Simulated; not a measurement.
CH$_{2}$BrNO, SMILES `N=C(O)Br`. Total charge 0; spin multiplicity 1. All single points use the PBE0-D4/def2-TZVP geometry. It is one conformer, not always the lowest.

```xyz
6

N     0.441   -0.898    0.648
C    -0.349   -0.129    0.062
O    -0.126    0.970   -0.674
Br   -2.210   -0.447    0.139
H     1.418   -0.629    0.539
H     0.825    1.132   -0.713
```

(1) What is the dipole moment at r2SCAN/def2-TZVPP? (Best estimate.)

(2) And with PBE, B3LYP, ωB97M-V? (Best estimate.)

(3) Give the Mulliken charges with r2SCAN, B3LYP, PBE in def2-TZVPP. (An estimate is asked.)

Answers

(1) The program gave: 3.10 D, with components (2.47, 1.63, -0.93) D in this frame, pointing from negative to positive charge.

(2) The calculation gave: PBE 3.00 D, B3LYP 3.02 D, ωB97M-V 3.06 D.

(3) The calculation gave: 
```
atom  r2SCAN  B3LYP    PBE
  N1   -0.28  -0.22  -0.21
  C2    0.20   0.15   0.09
  O3   -0.25  -0.23  -0.19
 Br4   -0.03  -0.02  -0.02
  H5    0.13   0.12   0.13
  H6    0.21   0.19   0.19
```

B3LYP here is the variant with VWN-RPA as its local correlation; programs differ in this.

Wall times of runs on this molecule (6 atoms): PBE0-D4/def2-TZVPP single point, 2.2 s; B97M-V/def2-TZVPP single point, 7 s; wB97M-V/def2-TZVPP single point, 8 s; PBE0-D4/def2-TZVP relaxation, 19 s; PBE0-D4/def2-TZVP vibrational analysis, 67 s. They ran on 2 threads of Arm Neoverse V2. The hosts were shared with other jobs. The program was a development build.
